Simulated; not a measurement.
`FB[CH2][GaH][F]` + `CC(C)N` → `CC(C)[NH][GaH][F]` + `CBF`  (ligand exchange at a Ga–C bond)

Program: an electronic-structure code. Geometries: PBE0-D4/def2-TZVP. ΔE: electronic, gas phase. CCSD(T)/CBS is the MP2 limit (def2-TZVPP, def2-QZVPP) plus CCSD(T) − MP2 in def2-TZVPP, frozen cores. This one scheme is used for every species. For Ga outer-core shells are correlated without core-valence functions, which leaves a few kJ/mol of doubt a bond. Scalar relativity is left out up to krypton. Each species was taken in one conformer, which may not be the lowest.

```
            species  SCS-MP2/def2-TZVPP energy (Eh)
  `FB[CH2][GaH][F]`                     -2188.20083
           `CC(C)N`                      -174.11894
`CC(C)[NH][GaH][F]`                     -2197.35604
              `CBF`                      -164.97861
```

(1) Work out ΔE.

Largest T1 diagnostic among the species: 0.014.

Answers

(1) ΔE = (-2197.35604) + (-164.97861) − (-2188.20083) − (-174.11894) = -0.01488 Eh = -9.3 kcal/mol. CCSD(T)/CBS gives -8.8 kcal/mol.

The D4 term adds −1.2 kcal/mol with B3LYP and −0.7 kcal/mol with PBE0; it sums over pairs of atoms, weighted by their polarisabilities, and B3LYP, whose exchange is more repulsive, gets the larger term.

B3LYP here is the variant with VWN-RPA as its local correlation; programs differ in this.

Wall-clock times of runs on species here (7 to 15 atoms): PBE0-D4/def2-TZVPP single point (4 runs), 1.7 to 12 s each on 2 to 4 threads, plus one NVIDIA H100 GPU for one of the runs; PBE0-D4/def2-TZVP vibrational analysis (3 runs), 48 s to 1.7 min each on 2 to 4 threads. They ran on various AMD EPYC, Arm Neoverse and Intel Xeon processors. The hosts and some GPUs were shared, and the program was a development build.
